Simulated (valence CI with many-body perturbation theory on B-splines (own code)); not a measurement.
Energy levels of Mt70+

Calculated by configuration interaction combined with many-body perturbation theory (CI+MBPT): three valence electrons over a frozen Dirac-Fock core [Kr], radial functions for each j: 7 s, 7 p, 8 d, 6 f, 4 g, 1 h, with the one-electron correlation potential Σ1, the two-electron term Σ2, the three-electron term Σ3, Breit, model QED; selected CI, second order for the rest, scaled by the run's own slope (own B-spline code, finite nucleus).

No measured spectrum was set against this ion. As an estimate, large intervals hold to a few tenths of a per cent, small ones and those within an open d or f shell to about a per cent. Excitations out of the core, of the other parity, are not computed and may begin above about 240 eV (a cautious bound); beyond it only levels of the ground parity were kept, without lifetimes.

Levels 1 to 19 of 19, with energies above the lowest level, (4d3/2^3) J=3/2. "Leading %" is the weight of the configuration and term that name the level; weights of strongly mixed levels are sums over their largest components and can fall short. In the jj column 3d3/2^4 stands for four electrons in 3d with j = 3/2. Lifetimes count E1, E2, E3, M1 and M2 decay at the calculated energies, and are blank where another channel may lead or the interval is too uncertain; long ones can be off by a factor of two.

| No. | Configuration | Term | J | E (eV) | Leading % | Leading jj | Second component | Lifetime |
| --- | --- | --- | --- | --- | --- | --- | --- | --- |
| 1 | 4d³ | ²D | 3/2 | 0.00 | 44 | 4d3/2^3 (100 %) | 37 % 4d³ ⁴F |  |
| 2 | 4d³ | ⁴F | 5/2 | 133.86 | 77 | 4d3/2^2 4d5/2 (100 %) | 20 % 4d³ ²D | 38.3 ns |
| 3 | 4d³ | ⁴P | 3/2 | 137.41 | 38 | 4d3/2^2 4d5/2 (100 %) | 35 % 4d³ ⁴F | 49.6 ns |
| 4 | 4d³ | ²H | 9/2 | 140.71 | 51 | 4d3/2^2 4d5/2 (100 %) | 40 % 4d³ ²G |  |
| 5 | 4d³ | ²G | 7/2 | 141.26 | 51 | 4d3/2^2 4d5/2 (100 %) | 26 % 4d³ ²F | 20.3 μs |
| 6 | 4d³ | ⁴P | 1/2 | 141.27 | 55 | 4d3/2^2 4d5/2 (100 %) | 45 % 4d³ ²P | 134 ns |
| 7 | 4d³ | ²D | 5/2 | 157.90 | 54 | 4d3/2^2 4d5/2 (100 %) | 25 % 4d³ ²F | 667 ns |
| 8 | 4d³ | ⁴F | 7/2 | 273.47 | 74 | 4d3/2 4d5/2^2 (100 %) | 24 % 4d³ ²G |  |
| 9 | 4d³ | ⁴F | 9/2 | 277.25 | 46 | 4d3/2 4d5/2^2 (100 %) | 39 % 4d³ ²H |  |
| 10 | 4d³ | ⁴P | 3/2 | 280.08 | 40 | 4d3/2 4d5/2^2 (100 %) | 35 % 4d³ ²D |  |
| 11 | 4d³ | ⁴P | 5/2 | 282.18 | 50 | 4d3/2 4d5/2^2 (100 %) | 29 % 4d³ ²D |  |
| 12 | 4d³ | ²P | 1/2 | 282.23 | 55 | 4d3/2 4d5/2^2 (100 %) | 45 % 4d³ ⁴P |  |
| 13 | 4d³ | ²H | 11/2 | 283.47 | 100 | 4d3/2 4d5/2^2 (100 %) |  |  |
| 14 | 4d³ | ²F | 7/2 | 289.07 | 72 | 4d3/2 4d5/2^2 (100 %) | 26 % 4d³ ²G |  |
| 15 | 4d³ | ²F | 5/2 | 289.67 | 47 | 4d3/2 4d5/2^2 (100 %) | 40 % 4d³ ²D |  |
| 16 | 4d³ | ²D | 3/2 | 303.34 | 86 | 4d3/2 4d5/2^2 (100 %) | 10 % 4d³ ²P |  |
| 17 | 4d³ | ²G | 9/2 | 417.03 | 46 | 4d5/2^3 (100 %) | 44 % 4d³ ⁴F |  |
| 18 | 4d³ | ²P | 3/2 | 425.73 | 47 | 4d5/2^3 (100 %) | 34 % 4d³ ²D |  |
| 19 | 4d³ | ²D | 5/2 | 432.26 | 56 | 4d5/2^3 (100 %) | 20 % 4d³ ²F |  |

The ionisation energy to 4d² ³F2 of the next ion comes out as 5257.5 eV (NIST: 5250 ± 60 eV (theoretical)). All 19 levels together are meant to be complete up to 240.35 eV.

The calculation behind this took 26 s of wall time on one thread of Intel Xeon at 2.3 GHz. The host was shared with other jobs, which can slow a run.
